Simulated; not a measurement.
Input (B2PLYP/def2-TZVPD):

Input:
```yaml
crystal:
  periodic: [false, false, false]
  atoms:
    - {symbol: Ir, position_ang: [0.03565115, -0.02818714, -0.04123906]}
    - {symbol: O, position_ang: [-1.26284412, -1.19742292, 0.01972013]}
    - {symbol: O, position_ang: [-0.24483861, 1.45935848, -0.91614009]}
    - {symbol: O, position_ang: [1.16454044, 0.00936563, 1.29334592]}
basis:
  gaussian:
    orbitals: def2-TZVPD
hamiltonian:
  xc: {name: B2PLYP}
total_charge: 1
magnetization: {spin_polarized: true, initial_magnetization: 2}
correlation: {electrons: outside_noble_gas}
```

End of the output:

```
integrals: 0.23 GiB planned
1135 factors; integrals over basis functions are off by at most 7.1e-4 eV
mean field: 0.98 GiB planned
mean field evaluation 1: about -8924.4127 eV, gradient 8.6e1 eV
mean field evaluation 2: about -8924.6728 eV, gradient 8.6e1 eV
mean field evaluation 4: about -8947.5120 eV, gradient 1.7e1 eV
mean field evaluation 8: about -8949.1918 eV, gradient 2.3e0 eV
mean field evaluation 16: about -8949.6437 eV, gradient 7.7e-1 eV
mean field evaluation 32: about -8949.7814 eV, gradient 2.3e-6 eV
mean field evaluation 64: about -8949.7813 eV, gradient 2.8e-2 eV
mean field evaluation 96: about -8949.2429 eV, gradient 4.3e0 eV
mean field evaluation 128: about -8931.1158 eV, gradient 2.4e1 eV
mean field evaluation 160: about -8936.3317 eV, gradient 8.2e0 eV
mean field evaluation 192: about -8950.2405 eV, gradient 7.8e-1 eV
mean field evaluation 224: about -8949.7741 eV, gradient 4.0e-3 eV
mean field -8950.25195255 eV, -328.9156925577 hartree, gradient 3.2e-6 eV, S^2 2.803196; 17 other end points of the search recorded, 0 dependent functions left out
7 core orbitals not correlated
reference -8950.25210633 eV, -328.9156982090 hartree; 14, 12 occupied and 142, 144 virtual orbitals, 1135 factors
second order -34.26963912 eV of doubles, -0.00000000 eV of singles
Total energy: -8959.50490890 eV, -329.2557324314 hartree
```

This state (charge 1, triplet) is run at the relaxed geometry of the species with charge 0 and multiplicity 4.

The determinant is spin-contaminated: <S^2> is 2.80 against 2.00 for a pure state.
